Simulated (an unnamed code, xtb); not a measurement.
PBE against PBE0 for C5H8Si (SMILES C1=C[SiH2]C=CC1), multiplicity 1. Each level is taken at its own relaxed geometries (xtb for GFN2-xTB; the unnamed code for the rest; where no basis is named, def2-TZVP; DFT functionals carry a dispersion term only where D3 is named).

The structure compared is the lowest at PBE0 among those that both levels reach and that pass the checks made (modes over 15 cm⁻¹, clear bonding, no singlet with degenerate open orbitals and, where defined, T1 under 0.022 for singlets or 0.03 for open shells and <S²> within 0.1 of the pure value). Its geometry at PBE:

```xyz
14

C      0.8101    -0.1121     1.2525
C      0.9080     1.0990     0.6762
Si    -0.0068     1.4922    -0.8967
C     -0.9125    -0.0873    -1.2842
C     -0.8042    -1.1640    -0.4858
C      0.0059    -1.2854     0.7724
H      1.3633    -0.3102     2.1802
H      1.5445     1.8432     1.1657
H      0.9276     1.8875    -2.0036
H     -0.9484     2.6487    -0.7220
H     -1.5520    -0.1745    -2.1685
H     -1.3524    -2.0798    -0.7441
H      0.6867    -2.1541     0.6658
H     -0.6696    -1.6035     1.5922
```
Charge 0, spin multiplicity 1.

```tsv
quantity	GFN2-xTB	PBE	PBE0
shortest C–C bond (Å)	1.327	1.345	(withheld)
longest C–C bond (Å)	1.495	1.501	(withheld)
mean C–H bond (Å)	1.090	1.101	(withheld)
mean C–Si bond (Å)	1.872	1.862	(withheld)
mean Si–H bond (Å)	1.472	1.502	(withheld)
highest mode (cm⁻¹)	3040	3073	(withheld)
harmonic zero-point energy (kcal/mol)	67.29	67.39	(withheld)
```

Task: Estimate the withheld PBE0 values from the levels shown.

Result: 
- shortest C–C bond (Å), PBE0: 1.334
- longest C–C bond (Å), PBE0: 1.494
- mean C–H bond (Å), PBE0: 1.093
- mean C–Si bond (Å), PBE0: 1.852
- mean Si–H bond (Å), PBE0: 1.492
- highest mode (cm⁻¹), PBE0: 3161
- harmonic zero-point energy (kcal/mol), PBE0: 69.70

PBE − PBE0: shortest C–C bond (Å) +0.011; longest C–C bond (Å) +0.008; mean C–H bond (Å) +0.008; mean C–Si bond (Å) +0.010; mean Si–H bond (Å) +0.010; highest mode (cm⁻¹) -88; harmonic zero-point energy (kcal/mol) -2.31.

The ab initio and DFT runs are restricted. Only some starts were tried; other isomers or loose complexes may lie lower. Modes are matched by rank, not by symmetry. 

PBE0 is itself an approximate functional, so these are differences between two approximations. Differences are taken before rounding.
Bonds are judged by distance (1.2 times the sum of covalent radii, 1.32 for bridging hydrogen, 1.5 where pieces are held stiffly; atoms across a flat four-ring of two O, N, S or halogen bridges, and doubly bridged s-block atoms, are not joined).
